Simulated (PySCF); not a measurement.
VOCl2, SMILES [O]=[V+]([Cl])[Cl], charge +1, multiplicity 1. Atoms are numbered in the order given.

```xyz
4

V     -0.3618    -0.4084     0.0000
O      0.4804    -1.6620     0.0000
Cl     0.1317     0.6673     1.6979
Cl     0.1317     0.6673    -1.6979
```
Charge +1, spin multiplicity 1.

Geometry optimised at PBE0-D3(BJ)/def2-SVP. The spin state was assumed, not searched. The isomer is the one that the SMILES or the coordinates give; other isomers of the formula were not compared.

All values below come from PySCF with HF/def2-TZVPD.

Mulliken values depend strongly on the basis, most of all with diffuse functions as here. ESP charges are fitted to the potential on shells at 1.4 to 2.0 van der Waals radii. Atomic charges (e):

```tsv
atom	Mulliken	meta-Löwdin	IAO	ESP fit
V1	1.94	___	1.75	1.53
O2	-0.50	___	-0.31	-0.34
Cl3	-0.22	___	-0.22	-0.09
Cl4	-0.22	___	-0.22	-0.09
```

What belongs in the gaps? (The exact figures need the calculation; the answer reports its results.)


- V1, meta-Löwdin: 1.67
- O2, meta-Löwdin: -0.28
- Cl3, meta-Löwdin: -0.19
- Cl4, meta-Löwdin: -0.19
